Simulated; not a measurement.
Lr66+, 37 electrons, occupied as [Kr] 4d1.

Calculated with a radial shooting solver on a logarithmic mesh with Libxc functionals: scalar-relativistic Kohn-Sham, SCAN, spin-polarised, spherical densities, finite nucleus; open shells are filled with parallel spins first (spin-orbit coupling, left out, can overturn this in heavy ions); meta-GGA in the generalised Kohn-Sham scheme; Fermi nuclear charge, rms radius 5.95 fm (estimated from 0.836 A^(1/3) + 0.57 fm).

Energy parts (eV):
part                       energy
total                  -917561.20
kinetic                1164478.00
electron-nucleus      -2220372.93
Hartree                 149545.56
exchange-correlation    -11211.83

Orbitals (lengths in bohr, moments of r in powers of bohr; <r^-3> diverges for s and p1/2; r(90%) holds 90 % of the orbital's charge):
| orbital | occ. | eigenvalue (eV) | r(90%) | <r^-3> | <r^2> | <r^4> |
|---|---|---|---|---|---|---|
| 1s up | 1 | -158038.9 | 0.0215 | - | 0.0001868 | 1.045e-07 |
| 1s down | 1 | -158038.8 | 0.0215 | - | 0.0001868 | 1.045e-07 |
| 2s up | 1 | -34277.84 | 0.0752 | - | 0.002740 | 0.00001337 |
| 2s down | 1 | -34276.07 | 0.0752 | - | 0.002740 | 0.00001337 |
| 2p up | 3 | -28002.04 | 0.0759 | 78340 | 0.002632 | 0.00001393 |
| 2p down | 3 | -28000.28 | 0.0759 | 78340 | 0.002632 | 0.00001393 |
| 3s up | 1 | -11860.75 | 0.180 | - | 0.01720 | 0.0004448 |
| 3s down | 1 | -11859.69 | 0.180 | - | 0.01720 | 0.0004446 |
| 3p up | 3 | -10134.74 | 0.192 | 20660 | 0.01923 | 0.0005724 |
| 3p down | 3 | -10133.49 | 0.192 | 20660 | 0.01922 | 0.0005718 |
| 3d up | 5 | -8937.223 | 0.181 | 2043 | 0.01602 | 0.0004365 |
| 3d down | 5 | -8935.246 | 0.180 | 2042 | 0.01602 | 0.0004361 |
| 4s up | 1 | -5648.232 | 0.347 | - | 0.06777 | 0.006376 |
| 4s down | 1 | -5641.130 | 0.347 | - | 0.06778 | 0.006380 |
| 4p up | 3 | -5014.592 | 0.372 | 7252 | 0.07722 | 0.008363 |
| 4p down | 3 | -5007.609 | 0.372 | 7248 | 0.07725 | 0.008370 |
| 4d up | 1 | -4534.042 | 0.376 | 718.7 | 0.07665 | 0.008518 |

The highest occupied level is 4d up at -4534.0 eV. The electron density at the nucleus is 1.781e+07 e/bohr^3 (large components only). The spin density at the nucleus is -78.20 e/bohr^3 (1s -15.05, 2s -66.93, 3s 30.80, 4s -27.02).

Empty levels of this run are not shown, since the potential may be unsettled where no density lies.

The calculation behind this took 0.2 s of wall time on one thread (processor not recorded).
